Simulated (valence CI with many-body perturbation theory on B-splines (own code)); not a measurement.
# Th³⁹⁺: M1 decay

Computed by configuration interaction combined with many-body perturbation theory (CI+MBPT): five valence electrons over a frozen Dirac-Fock core [Kr] 4d10, a basis of 7 s, 7 p, 7 d, 7 f, 4 g, 2 h functions for each j, with the one-electron correlation potential Σ1, the two-electron term Σ2, the three-electron term Σ3, Breit, model QED; selected CI, second order for the rest, scaled by the run's own slope (own B-spline code, finite nucleus).

No measured spectrum was set against this ion. As an estimate, large intervals hold to a few tenths of a per cent, small ones and those within an open d or f shell to about a per cent. Among the levels kept, up to 950 cm⁻¹ of a level comes from second order outside the variational space, and about a tenth of that is noise between levels of different J, which matters for small intervals. Only levels of the ground parity were solved; by the run's estimate the other parity begins above the list, which can be wrong where configurations are misplaced.

Lines 1 to 50 of 120 in falling wavelength, among levels below 632970 cm⁻¹, chosen from the decays that carry over 1 % of a level's rate. Wavelengths and rates use the calculated energies. S is in atomic units (e²a₀⁴ for E2 and M2, e²a₀⁶ for E3), for M1 in squared Bohr magnetons. Weak lines are less certain than strong ones. Lines between different terms over intervals too small for the method are left out, as are lines whose strength nearly cancels. Where a level lies close to another of its J and parity, the split of strength between their lines is uncertain.

Levels are named by their leading jj configuration (3d3/2^4 stands for four electrons in 3d with j = 3/2), which in mixed levels can hold well under half, so a name can repeat and another be missing. Letters in brackets count levels of one name in rising energy.

```csv
λ vac (nm),Upper,Lower,Type,A (s⁻¹),S (a.u.)
2422,(4f5/2^3 4f7/2^2) J=21/2,(4f5/2^3 4f7/2^2) J=19/2,M1,7.55e-01,8.75e+00
1718,(4f5/2^4 4f7/2) J=13/2,(4f5/2^4 4f7/2) J=11/2 [a],M1,4.71e+00,1.24e+01
1311,(4f5/2^3 4f7/2^2) J=17/2 [b],(4f5/2^3 4f7/2^2) J=19/2,M1,1.05e+00,1.58e+00
1008,(4f5/2^4 4f7/2) J=1/2,(4f5/2^4 4f7/2) J=3/2 [a],M1,6.70e+01,5.09e+00
965.2,(4f5/2^3 4f7/2^2) J=17/2 [b],(4f5/2^3 4f7/2^2) J=15/2 [b],M1,1.21e+01,7.28e+00
734.9,(4f5/2^4 4f7/2) J=13/2,(4f5/2^4 4f7/2) J=15/2,M1,3.16e+01,6.52e+00
710.6,(4f5/2^4 4f7/2) J=11/2 [a],(4f5/2^4 4f7/2) J=9/2 [a],M1,9.93e+01,1.59e+01
503.6,(4f5/2^4 4f7/2) J=9/2 [b],(4f5/2^4 4f7/2) J=7/2 [b],M1,2.16e+02,1.02e+01
485.2,(4f5/2^4 4f7/2) J=11/2 [b],(4f5/2^4 4f7/2) J=9/2 [b],M1,1.60e+02,8.11e+00
474.8,(4f5/2^3 4f7/2^2) J=3/2 [a],(4f5/2^4 4f7/2) J=5/2 [b],M1,1.70e+02,2.70e+00
456.5,(4f5/2^3 4f7/2^2) J=19/2,(4f5/2^3 4f7/2^2) J=17/2 [a],M1,1.94e+02,1.37e+01
395.0,(4f5/2^4 4f7/2) J=9/2 [b],(4f5/2^4 4f7/2) J=11/2 [a],M1,5.56e+01,1.27e+00
342.0,(4f5/2^3 4f7/2^2) J=7/2 [b],(4f5/2^3 4f7/2^2) J=5/2 [a],M1,4.21e+02,4.99e+00
338.6,(4f5/2^3 4f7/2^2) J=17/2 [b],(4f5/2^3 4f7/2^2) J=17/2 [a],M1,9.35e+00,2.42e-01
335.0,(4f5/2^3 4f7/2^2) J=15/2 [b],(4f5/2^3 4f7/2^2) J=13/2 [a],M1,3.91e+02,8.72e+00
289.5,(4f5/2^4 4f7/2) J=9/2 [a],(4f5/2^4 4f7/2) J=7/2 [a],M1,1.99e+03,1.79e+01
284.9,(4f5/2^4 4f7/2) J=5/2 [b],(4f5/2^4 4f7/2) J=7/2 [b],M1,7.37e+02,3.79e+00
270.8,(4f5/2^3 4f7/2^2) J=7/2 [a],(4f5/2^4 4f7/2) J=5/2 [b],M1,2.25e+02,1.33e+00
253.9,(4f5/2^3 4f7/2^2) J=9/2 [b],(4f5/2^3 4f7/2^2) J=9/2 [a],M1,4.29e+02,2.61e+00
253.9,(4f5/2^4 4f7/2) J=9/2 [b],(4f5/2^4 4f7/2) J=9/2 [a],M1,5.47e+01,3.32e-01
251.1,(4f5/2^3 4f7/2^2) J=11/2 [b],(4f5/2^3 4f7/2^2) J=11/2 [a],M1,5.24e+02,3.69e+00
249.3,(4f5/2^4 4f7/2) J=11/2 [b],(4f5/2^4 4f7/2) J=13/2,M1,2.22e+02,1.53e+00
238.4,(4f5/2^3 4f7/2^2) J=3/2 [b],(4f5/2^4 4f7/2) J=3/2 [b],M1,2.10e+02,4.21e-01
236.0,(4f5/2^4 4f7/2) J=7/2 [b],(4f5/2^4 4f7/2) J=5/2 [a],M1,2.51e+03,9.77e+00
235.5,(4f5/2^3 4f7/2^2) J=9/2 [c],(4f5/2^3 4f7/2^2) J=9/2 [a],M1,6.04e+02,2.92e+00
230.7,(4f5/2^3 4f7/2^2) J=13/2 [b],(4f5/2^3 4f7/2^2) J=11/2 [a],M1,9.09e+02,5.79e+00
224.2,(4f5/2^3 4f7/2^2) J=7/2 [b],(4f5/2^4 4f7/2) J=5/2 [b],M1,2.68e+02,8.95e-01
218.5,(4f5/2^3 4f7/2^2) J=3/2 [b],(4f5/2^3 4f7/2^2) J=3/2 [a],M1,3.45e+02,5.34e-01
216.6,(4f5/2^3 4f7/2^2) J=17/2 [b],(4f5/2^3 4f7/2^2) J=15/2 [a],M1,9.94e+00,6.74e-02
212.5,(4f5/2^3 4f7/2^2) J=13/2 [c],(4f5/2^3 4f7/2^2) J=11/2 [a],M1,1.75e+02,8.74e-01
206.7,(4f5/2^3 4f7/2^2) J=9/2 [b],(4f5/2^4 4f7/2) J=11/2 [b],M1,6.30e+02,2.06e+00
199.7,(4f5/2^3 4f7/2^2) J=13/2 [c],(4f5/2^3 4f7/2^2) J=15/2 [a],M1,2.42e+02,1.00e+00
194.3,(4f5/2^3 4f7/2^2) J=9/2 [c],(4f5/2^4 4f7/2) J=11/2 [b],M1,1.14e+02,3.10e-01
191.7,(4f5/2^3 4f7/2^2) J=7/2 [a],(4f5/2^4 4f7/2) J=9/2 [b],M1,3.70e+02,7.74e-01
191.1,(4f5/2^3 4f7/2^2) J=5/2 [c],(4f5/2^3 4f7/2^2) J=3/2 [a],M1,1.86e+03,2.89e+00
184.9,(4f5/2^4 4f7/2) J=7/2 [b],(4f5/2^4 4f7/2) J=7/2 [a],M1,1.31e+03,2.46e+00
181.2,(4f5/2^3 4f7/2^2) J=15/2 [a],(4f5/2^4 4f7/2) J=13/2,M1,1.42e+03,5.03e+00
175.6,(4f5/2^3 4f7/2^2) J=7/2 [c],(4f5/2^3 4f7/2^2) J=5/2 [a],M1,6.52e+02,1.05e+00
172.7,(4f5/2^3 4f7/2^2) J=11/2 [b],(4f5/2^4 4f7/2) J=11/2 [b],M1,7.23e+02,1.66e+00
169.7,(4f5/2^3 4f7/2^2) J=5/2 [b],(4f5/2^4 4f7/2) J=5/2 [b],M1,5.24e+02,5.70e-01
167.1,(4f5/2^3 4f7/2^2) J=7/2 [b],(4f5/2^4 4f7/2) J=9/2 [b],M1,3.33e+02,4.60e-01
166.7,(4f5/2^4 4f7/2) J=11/2 [b],(4f5/2^4 4f7/2) J=9/2 [a],M1,1.20e+03,2.46e+00
163.6,(4f5/2^3 4f7/2^2) J=13/2 [a],(4f5/2^4 4f7/2) J=13/2,M1,6.89e+03,1.57e+01
162.8,(4f5/2^3 4f7/2^2) J=13/2 [b],(4f5/2^4 4f7/2) J=11/2 [b],M1,1.89e+02,4.24e-01
156.2,(4f5/2^3 4f7/2^2) J=11/2 [a],(4f5/2^4 4f7/2) J=11/2 [a],M1,5.66e+03,9.60e+00
153.5,(4f5/2^3 4f7/2^2) J=13/2 [c],(4f5/2^4 4f7/2) J=11/2 [b],M1,1.84e+02,3.46e-01
149.9,(4f5/2^4 4f7/2) J=7/2 [a],(4f5/2^5) J=5/2,M1,1.38e+04,1.38e+01
149.7,(4f5/2^3 4f7/2^2) J=3/2 [b],(4f5/2^4 4f7/2) J=5/2 [b],M1,3.01e+03,1.49e+00
149.3,(4f5/2^3 4f7/2^2) J=13/2 [a],(4f5/2^4 4f7/2) J=11/2 [a],M1,4.40e+03,7.61e+00
145.4,(4f5/2^3 4f7/2^2) J=15/2 [a],(4f5/2^4 4f7/2) J=15/2,M1,1.09e+04,1.98e+01
```

Cost: the run behind this took 5.1 min of wall time on one thread of Intel Xeon at 2.3 GHz. The host was shared with other jobs.
